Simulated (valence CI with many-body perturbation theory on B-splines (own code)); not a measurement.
# E1 line list for Md88+

Computed by configuration interaction combined with many-body perturbation theory (CI+MBPT): three valence electrons over a frozen Dirac-Fock core [Ne], a basis of 11 s, 11 p, 9 d, 7 f, 5 g, 2 h, 1 i functions for each j, with the one-electron correlation potential Σ1 (screened to all orders), the two-electron term Σ2, the three-electron term Σ3, Breit, model QED; selected single and double excitations, second order for the rest (own B-spline code, finite nucleus).

No measured spectrum was set against this ion. As an estimate, large intervals hold to a few tenths of a per cent, small ones and those within an open d or f shell to about a per cent.

Lines 201 to 250 of 277 in falling wavelength, among levels below 357.63 Ry, chosen from the strongest by gf and those to the six lowest levels. Wavelengths and rates use the calculated energies. Electric multipoles are in the length gauge, E1 and E2 with the static RPA response of the core. Weak lines are less certain than strong ones. Lines between different terms over intervals too small for the method are left out, as are lines whose strength nearly cancels. The highest levels of a list are the least certain.

Levels are named by their leading jj configuration (3d3/2^4 stands for four electrons in 3d with j = 3/2), which in mixed levels can hold well under half, so a name can repeat and another be missing. Letters in brackets count levels of one name in rising energy.

```csv
λ vac (Å),Upper,Lower,A (s⁻¹),S (a.u.) with core polarisation,S without
5.985,(3s 3d3/2 3d5/2) J=1/2,(3s 3p1/2 3d5/2) J=3/2,7.10e+13,1.50e-02,1.52e-02
5.985,(3s 3p3/2 3d3/2) J=5/2 [b],(3s 3p1/2 3p3/2) J=3/2 [a],7.87e+12,5.00e-03,5.06e-03
5.985,(3s 3d3/2^2) J=1/2,(3s 3p1/2 3d3/2) J=1/2,5.26e+13,1.11e-02,1.12e-02
5.967,(3s 3p3/2 3d3/2) J=5/2 [c],(3s 3p1/2 3p3/2) J=3/2 [b],7.58e+12,4.77e-03,4.83e-03
5.951,(3s 3p3/2 3d3/2) J=3/2 [b],(3s 3p1/2 3p3/2) J=5/2,2.88e+09,1.20e-06,1.20e-06
5.939,(3s 3d3/2^2) J=5/2,(3p1/2^2 3p3/2) J=3/2,2.58e+12,1.60e-03,1.62e-03
5.934,(3s 3d3/2^2) J=5/2,(3s 3p1/2 3d3/2) J=5/2,2.99e+13,1.85e-02,1.87e-02
5.932,(3s 3d3/2 3d5/2) J=5/2 [b],(3s 3p1/2 3d5/2) J=5/2 [a],5.85e+12,3.61e-03,3.66e-03
5.929,(3s 3p3/2 3d3/2) J=1/2 [b],(3s 3p1/2 3p3/2) J=3/2 [b],3.70e+11,7.61e-05,7.71e-05
5.907,(3p1/2 3p3/2 3d3/2) J=3/2 [b],(3s 3p1/2 3d3/2) J=3/2 [a],7.59e+12,3.09e-03,3.12e-03
5.906,(3s 3p3/2 3d3/2) J=5/2 [c],(3s 3p1/2 3p3/2) J=5/2,1.30e+13,7.95e-03,8.04e-03
5.871,(3s 3p3/2 3d3/2) J=3/2 [b],(3s 3p1/2 3p3/2) J=3/2 [a],2.08e+12,8.32e-04,8.42e-04
5.848,(3s 3d3/2^2) J=5/2,(3s 3p1/2 3d3/2) J=3/2 [a],1.57e+12,9.31e-04,9.42e-04
5.827,(3s 3p3/2 3d3/2) J=5/2 [c],(3s 3p1/2 3p3/2) J=3/2 [a],7.18e+11,4.21e-04,4.25e-04
5.790,(3s 3p3/2 3d3/2) J=1/2 [b],(3s 3p1/2 3p3/2) J=3/2 [a],5.12e+10,9.81e-06,9.92e-06
5.283,(3s 3p3/2 3d5/2) J=5/2 [a],(3s 3p1/2 3p3/2) J=3/2 [b],1.80e+11,7.88e-05,7.97e-05
5.241,(3s 3p3/2 3d5/2) J=3/2 [a],(3s 3p1/2 3p3/2) J=3/2 [b],3.61e+11,1.03e-04,1.04e-04
5.235,(3s 3p3/2 3d5/2) J=5/2 [a],(3s 3p1/2 3p3/2) J=5/2,4.89e+11,2.08e-04,2.10e-04
5.211,(3s 3p3/2 3d5/2) J=7/2 [a],(3s 3p1/2 3p3/2) J=5/2,2.99e+11,1.67e-04,1.69e-04
5.194,(3s 3p3/2 3d5/2) J=3/2 [a],(3s 3p1/2 3p3/2) J=5/2,5.36e+09,1.48e-06,1.50e-06
5.191,(3s 3p1/2 3d5/2) J=3/2,(3s 3p1/2^2) J=1/2,1.25e+12,3.46e-04,3.50e-04
5.173,(3s 3p3/2 3d5/2) J=5/2 [a],(3s 3p1/2 3p3/2) J=3/2 [a],4.52e+09,1.85e-06,1.87e-06
5.167,(3s 3p3/2 3d5/2) J=1/2,(3s 3p1/2 3p3/2) J=3/2 [b],3.16e+11,4.31e-05,4.36e-05
5.143,(3s 3p3/2 3d5/2) J=7/2 [b],(3s 3p1/2 3p3/2) J=5/2,3.45e+11,1.85e-04,1.87e-04
5.133,(3s 3p3/2 3d5/2) J=3/2 [a],(3s 3p1/2 3p3/2) J=3/2 [a],1.85e+11,4.93e-05,4.99e-05
5.130,(3s 3p3/2 3d5/2) J=3/2 [b],(3s 3p1/2 3p3/2) J=3/2 [b],2.29e+08,6.09e-08,6.15e-08
5.125,(3s 3p3/2 3d5/2) J=5/2 [b],(3s 3p1/2 3p3/2) J=3/2 [b],2.72e+11,1.08e-04,1.10e-04
5.084,(3s 3p3/2 3d5/2) J=3/2 [b],(3s 3p1/2 3p3/2) J=5/2,2.50e+11,6.48e-05,6.55e-05
5.079,(3s 3p3/2 3d5/2) J=5/2 [b],(3s 3p1/2 3p3/2) J=5/2,9.63e+10,3.74e-05,3.78e-05
5.062,(3s 3p3/2 3d5/2) J=1/2,(3s 3p1/2 3p3/2) J=3/2 [a],4.20e+08,5.38e-08,5.48e-08
5.026,(3s 3p3/2 3d5/2) J=3/2 [b],(3s 3p1/2 3p3/2) J=3/2 [a],6.46e+09,1.62e-06,1.64e-06
5.021,(3s 3p3/2 3d5/2) J=5/2 [b],(3s 3p1/2 3p3/2) J=3/2 [a],6.46e+10,2.42e-05,2.45e-05
4.851,(3p1/2 3p3/2 3d3/2) J=5/2 [a],(3s^2 3p3/2) J=3/2,6.52e+09,2.20e-06,2.23e-06
4.824,(3p1/2 3p3/2 3d3/2) J=3/2 [a],(3s^2 3p3/2) J=3/2,2.18e+08,4.83e-08,4.90e-08
4.798,(3p1/2 3d3/2^2) J=5/2,(3s 3p1/2 3p3/2) J=3/2 [b],2.49e+10,8.15e-06,8.27e-06
4.767,(3p1/2^2 3d3/2) J=3/2,(3s^2 3p1/2) J=1/2,1.03e+10,2.20e-06,2.24e-06
4.758,(3p1/2 3d3/2^2) J=5/2,(3s 3p1/2 3p3/2) J=5/2,5.70e+09,1.82e-06,1.84e-06
4.752,(3s 3d3/2^2) J=3/2,(3s^2 3p3/2) J=3/2,1.49e+09,3.15e-07,3.23e-07
4.742,(3p1/2 3p3/2 3d3/2) J=5/2 [b],(3s^2 3p3/2) J=3/2,2.59e+10,8.18e-06,8.31e-06
4.731,(3p1/2 3p3/2 3d3/2) J=1/2 [b],(3s^2 3p3/2) J=3/2,3.40e+09,3.55e-07,3.65e-07
4.707,(3p1/2 3d3/2^2) J=5/2,(3s 3p1/2 3p3/2) J=3/2 [a],3.32e+09,1.02e-06,1.04e-06
4.687,(3p1/2 3p3/2 3d3/2) J=3/2 [b],(3s^2 3p3/2) J=3/2,4.88e+09,9.92e-07,1.01e-06
4.674,(3p1/2 3d3/2^2) J=1/2,(3s 3p1/2 3p3/2) J=3/2 [b],2.02e+09,2.04e-07,2.10e-07
4.671,(3p1/2 3d3/2^2) J=3/2,(3s 3p1/2 3p3/2) J=3/2 [b],1.43e+10,2.87e-06,2.92e-06
4.650,(3s 3d3/2^2) J=5/2,(3s^2 3p3/2) J=3/2,1.43e+10,4.27e-06,4.31e-06
4.633,(3p1/2 3d3/2^2) J=3/2,(3s 3p1/2 3p3/2) J=5/2,5.19e+08,1.02e-07,1.03e-07
4.585,(3p1/2 3d3/2^2) J=3/2,(3s 3p1/2 3p3/2) J=3/2 [a],1.19e+09,2.27e-07,2.29e-07
4.225,(3p1/2 3p3/2 3d5/2) J=5/2 [a],(3s^2 3p3/2) J=3/2,3.18e+08,7.10e-08,7.21e-08
4.195,(3p1/2 3p3/2 3d5/2) J=5/2 [b],(3s^2 3p3/2) J=3/2,9.63e+07,2.10e-08,2.12e-08
4.178,(3p1/2 3p3/2 3d5/2) J=1/2,(3s^2 3p3/2) J=3/2,1.99e+09,1.43e-07,1.45e-07
```

Time and hardware: the calculation behind this took 82 s of wall time on one thread of Arm Neoverse V2. The host was shared, so the time is rough.
